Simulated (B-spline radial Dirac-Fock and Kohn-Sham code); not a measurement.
## Ionisation of each subshell: Fm⁴⁸⁺

System: Fm⁴⁸⁺ in the configuration [Kr] 4d10 4f6; nuclear rms radius 5.8852 fm (A = 257).

Method: Dirac-Fock energy differences between relaxed states, corrected for Breit and QED terms. Computed with a B-spline atomic structure program. Correlation energy is missing from these numbers. Energies are counted from the vacuum level.

All terms are in eV, carry their sign (relaxation lowers the binding energy) and add up to the binding energy; ⟨r⟩ is the mean radius of the orbital in the initial state.

```
subshell  −ε (Koopmans)  relaxation    Breit  self-energy  vacuum polarisation  binding energy  ⟨r⟩ (bohr)
       K       145201.0      -84.68  -645.38      -483.98               137.68        144124.6       0.012
      L1        29960.1      -40.07   -85.13       -84.21                23.48         29774.2       0.049
      L2        29028.0      -46.42  -140.51       -11.35                 3.79         28833.5       0.040
      L3        23173.3      -38.65   -70.23        -7.96                -0.63         23055.8       0.051
      M1         9407.3      -14.75   -18.50       -20.05                 5.65          9359.6       0.129
      M2         8983.7      -16.27   -30.25        -3.31                 1.03          8934.9       0.120
      M3         7577.7      -13.06   -14.60        -2.30                -0.19          7547.5       0.140
      M4         6930.4      -16.17   -13.35         1.06                -0.22          6901.7       0.120
      M5         6661.5      -15.10    -9.17         0.40                -0.20          6637.5       0.126
      N1         3937.9       -2.89    -5.55        -6.05                 1.71          3925.1       0.269
      N2         3740.8       -3.12    -8.81        -0.98                 0.32          3728.2       0.265
      N3         3315.5       -2.29    -4.07        -0.70                -0.06          3308.4       0.297
      N4         3008.1       -2.64    -3.52         0.29                -0.06          3002.2       0.287
      N5         2928.6       -2.37    -2.32         0.10                -0.06          2923.9       0.296
    N6,7         2550.6       -2.99    -0.79         0.24                -0.04          2547.0       0.273
```

For the deepest level, K (1s), the Breit terms make up -0.448 % of the binding energy, QED -0.240 % and orbital relaxation -0.059 %.

Going to the tabulated ground configuration of the next ion removes an electron from N6,7 (4f), computed at 2547.0 eV. NIST lists 2490 ± 120 eV as the ionisation energy of this species (theoretical), -57.01 eV from the computed value, within the stated uncertainty.
